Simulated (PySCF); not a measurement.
**How methods differ on the ionisation energy of U⁺**

U⁺ [Rn] 5f3 7s2 (high-spin determinant) → U²⁺ [Rn] 5f4 (high-spin determinant), as a difference of total energies. All numbers are calculated (PySCF 2.14, the spin-free X2C one-electron Hamiltonian (Gaussian nucleus), in cc-pVDZ-X2C). Correlated levels: valence: [Xe] 4f14 5d10 frozen. The calculations carry no spin-orbit coupling.

| method | ionisation energy (eV) |
| --- | --- |
| UHF | 11.540 |
| MP2 (valence) | 12.010 |
| SCS-MP2 (valence) | 12.234 |
| CCSD (valence) | 11.977 |
| CCSD(T) (valence) | 12.072 |

How much does correlation contribute at CCSD(T) (valence)?

12.072 − (11.540) = 0.532 eV, measured against UHF.

A first-order spin-orbit estimate (lowest level to lowest level, LS coupling) adds 0.078 eV.

Errors of the correlated levels include the incompleteness of this basis and the frozen core.

One determinant can mix LS terms or lose the atom's symmetry, so its energy needn't be that of a pure term.

For comparison: 11.6 ± 0.4 eV (measured; NIST Atomic Spectra Database, ionization energies).
